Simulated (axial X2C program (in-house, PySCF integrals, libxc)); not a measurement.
# GeAt⁺: cheaper levels and CCSD(T), 2c

Computed with an in-house all-electron X2C program for linear molecules (integrals from PySCF). Two-component (2c) means X2C with spin–orbit coupling and atomic mean-field two-electron Coulomb and Gaunt terms. Basis: At dyall-cv3z [12s14p10d5f1g], Ge dyall-cv3z [9s9p7d4f1g] (cores contracted in-house); Gaussian nuclei, density fitting, unrestricted open shells. Masses: At 209.987 u, Ge 73.921 u.

State: Ω = 0 (closed shell); fragments At + Ge+.

| level | Re (Å) | ωe (cm⁻¹) |
| --- | --- | --- |
| PBE0 | 2.511 | 250.7 |
| HF | 2.513 | 255.2 |
| MP2 | 2.511 | 261.6 |
| CCSD | 2.521 | 252.8 |
| PW91 | 2.541 | 236.4 |

Correlated methods: 10 electrons correlated (number of frozen shells: At 5 s, 4 p, 3 d, 1 f; Ge 3 s, 2 p, 1 d), 270 virtual spin orbitals or spinors in MP2, 90 natural virtuals in coupled cluster.

CCSD(T), same Hamiltonian and basis:

Re = 2.530 Å, ωe = 248.3 cm⁻¹; T1 = 0.027 (Lee–Taylor normalisation).

**Question.** Give the differences from CCSD(T) in the columns below.

**Answer.** 

| level | ΔRe (Å) | Δωe (cm⁻¹) |
| --- | --- | --- |
| PBE0 | -0.019 | 2.4 |
| HF | -0.017 | 6.9 |
| MP2 | -0.019 | 13.3 |
| CCSD | -0.009 | 4.5 |
| PW91 | 0.011 | -11.9 |

Occupations by symmetry block were frozen at the best pattern of an incomplete PBE0 search. Closed shells are restricted here (equal orbitals for both partners); the stretched side of such a curve lies too high. De is not given where an atomic determinant may have missed its ground term or J level, or where the truncated virtual space spoils (T). CCSD and (T) use frozen natural virtuals with an MP2 correction for the truncation; (T) itself is uncorrected, so its De runs slightly low. The functionals have no current-density term, which raises determinants with orbital currents, atoms included. The T1 diagnostic is large, a sign of multireference character. With the outer-core shells frozen, correlated bond lengths of heavy atoms tend to come out a few hundredths of an ångström too long.

Cost: 5 timed runs behind this (inputs of 2 atoms) took 3.8 to 30 s of wall time each (median 8.8 s), on one thread (processor not recorded).
